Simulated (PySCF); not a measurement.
Someone meant to run M06/def2-SV(P) in PySCF on Cl3Y (SMILES [Cl][Y]([Cl])[Cl]), singlet, geometry from GFN2-xTB (such geometries of metal compounds can be far from the true shape) (core potentials on Y).

The PySCF input:
```python
from pyscf import gto, scf, dft

mol = gto.Mole()
mol.atom = '''
    Y     0.232733    0.605988    0.376407
    Cl    1.713069   -0.829119   -0.868297
    Cl   -0.876407   -1.257959    1.423178
    Cl   -1.370579    0.696870   -1.418403
'''
mol.basis = 'def2-sv(p)'
mol.ecp = {'Y': 'def2-sv(p)'}
mol.charge = 0
mol.spin = 0
mol.verbose = 4
mol.build()

mf = dft.RKS(mol)
mf.xc = 'm6'
mf.kernel()
```

What the program printed (banner, timings and long lists left out):

```
[INPUT] Mole.unit = angstrom
[INPUT] Symbol           X                Y                Z      unit          X                Y                Z       unit  Magmom
[INPUT]  1 Y      0.232733000000   0.605988000000   0.376407000000 AA    0.439801630148   1.145151354773   0.711306141369 Bohr   0.0
[INPUT]  2 Cl     1.713069000000  -0.829119000000  -0.868297000000 AA    3.237231242483  -1.566807834673  -1.640843524781 Bohr   0.0
[INPUT]  3 Cl    -0.876407000000  -1.257959000000   1.423178000000 AA   -1.656169203652  -2.377197985932   2.689416646506 Bohr   0.0
[INPUT]  4 Cl    -1.370579000000   0.696870000000  -1.418403000000 AA   -2.590018942080   1.316893444426  -2.680393204261 Bohr   0.0

nuclear repulsion = 254.942114636663
number of shells = 34
number of NR pGTOs = 158
number of NR cGTOs = 78
basis = def2-sv(p)
ecp = {'Y': 'def2-sv(p)'}

******** <class 'pyscf.dft.rks.RKS'> ********
method = RKS
initial guess = minao
damping factor = 0
level_shift factor = 0
DIIS = <class 'pyscf.scf.diis.CDIIS'>
diis_start_cycle = 1
diis_space = 8
diis_damp = 0
SCF conv_tol = 1e-09
SCF conv_tol_grad = None
SCF max_cycles = 50
direct_scf = True
direct_scf_tol = 1e-13
XC library pyscf.dft.libxc version 7.1.2
    S. Lehtola, C. Steigemann, M. J. T. Oliveira, and M. A. L. Marques,  SoftwareX 7, 1–5 (2018)
XC functionals = m6
Traceback (most recent call last):
  File "input.py", line 19, in <module>
  File "<string>", line 2, in kernel
  File "site-packages/pyscf/scf/hf.py", line 2089, in scf
  File "site-packages/pyscf/dft/rks.py", line 556, in dump_flags
  File "site-packages/pyscf/dft/rks.py", line 367, in dump_flags
  File "site-packages/pyscf/dft/libxc.py", line 301, in xc_reference
  File "site-packages/pyscf/dft/libxc.py", line 1435, in _get_xc
  File "site-packages/pyscf/dft/libxc.py", line 1426, in _get_system_xc
  File "site-packages/pyscf/dft/libxc.py", line 1279, in __init__
  File "site-packages/pyscf/dft/libxc.py", line 686, in parse_xc
  File "site-packages/pyscf/dft/libxc.py", line 637, in parse_token
KeyError: "LibXCFunctional: name 'M6' not found."
```

Question: Diagnose this run.

Answer: The functional is misspelt as m6. The program stops before any SCF cycle: `KeyError: "LibXCFunctional: name 'M6' not found."`. Mend: type m06.
```diff
 mf = dft.RKS(mol)
-mf.xc = 'm6'
+mf.xc = 'm06'
 mf.kernel()
```
The mended run converges to -1418.64092 Eh.
